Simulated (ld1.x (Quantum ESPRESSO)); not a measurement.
What one change does to a pseudopotential (Am, TM)

Am (Z = 95), norm-conserving Troullier–Martins (Kleinman–Bylander form), made with ld1.x (Quantum ESPRESSO) 7.5 (PBE, fully relativistic). Core [Xe] 4f14 5d10 5f7, reference 6s2 6p6 6d0 7s2 7p0. Waves: 6p (bound): rc 1.95 bohr; 6d (bound, empty): rc 4.05 bohr; 6s (bound): rc 1.35 bohr. Local part: the s channel. Core correction: none.

Open shells are filled in proportion to 2j + 1 (rel_dist='average').

Occupied shells without a wave of their own: 7s. They enter only through the test configuration that unscreens the potential.

Change: core correction a·sin(br)/r model core inside 1.12 bohr (7s counted twice).

Cutoffs: the cutoffs (Ry, on a coarse ladder) from which the occupation-weighted sum of valence levels, in a spherical-Bessel basis at the reference potential, stays within 10 and 1 mRy of its value at 400 Ry; they do not see the model core or the augmentation charge, which bear on the density cutoff. Errors are all-electron minus pseudo energies relative to the spin-unpolarised reference configuration.

Question: What does the change do?

Answer: Of the 7 tests that both files solve, the error grows in 7 and shrinks in 0 by more than 15 % and 0.3 meV (median size 95.5 → 294.7 meV); neither file shows a bound ghost at the reference potential, the only one tested. In the changed file ld1.x takes every shell without a wave as core, so the model core holds the 7s electrons as well and exchange and correlation see them twice. This cancels in the reference configuration, but the file is broken for other ones, and its errors say nothing about a proper core correction. A model core, the more so a compact one, raises the density cutoff, which this test does not measure.

```tsv
quantity	base	changed
bound ghosts	none	none
largest miss of a reference level, eV	0.06	0.06
error for 6s2 6p6 6d0 7s1 7p0, meV [ΔE 6.41 eV]	-95	-237
error for 6s2 6p6 6d0 7s0 7p0, meV [ΔE 18.30 eV]	-274	-881
error for 6s2 6p6 6d0 7s1.5 7p0, meV [ΔE 2.56 eV]	-38	-71
error for 6s2 6p6 6d0 7s0 7p1, meV [ΔE 10.32 eV]	-186	-358
error for 6s2 6p6 6d0 7s0 7p2, meV [ΔE 6.24 eV]	-105	-295
error for 6s2 6p6 6d1 7s0 7p0, meV [ΔE 8.78 eV]	-95	-339
error for 6s2 6p6 6d1 7s1 7p0, meV [ΔE 2.70 eV]	-50	-67
s: phases at 4.38 bohr within 0.05 rad from the reference energy up to (Ry; the scan ends near 5)	1.2	1.2
p1/2: phases at 4.38 bohr within 0.05 rad from the reference energy up to (Ry; the scan ends near 5)	1.9	1.9
p3/2: phases at 4.38 bohr within 0.05 rad from the reference energy up to (Ry; the scan ends near 5)	2.2	2.2
d3/2: phases at 4.38 bohr within 0.05 rad from the reference energy up to (Ry; the scan ends near 5)	0.9	0.9
d5/2: phases at 4.38 bohr within 0.05 rad from the reference energy up to (Ry; the scan ends near 5)	3.9	3.9
```

Base: The 7s level has no wave, so the channel is fitted at the deeper level alone: the likely source of the large errors. Changed file: These tests converged, but a pseudo level misses the all-electron one widely, so the file describes the atom poorly there or has found another state: 6s2 6p6 6d0 7s1 7p0: empty 7p by 3.0 eV; 6s2 6p6 6d0 7s0 7p0: empty 7p by 4.4 eV; 6s2 6p6 6d1 7s0 7p0: empty 7p by 2.8 eV.

The phases are scanned on a grid, which can step over a narrow ghost, so a range of agreement may be shorter than given.

Timing: of two timed runs behind this, the shorter needed 3.1 s of wall time and the longer 4.2 s, on one thread (processor not recorded).
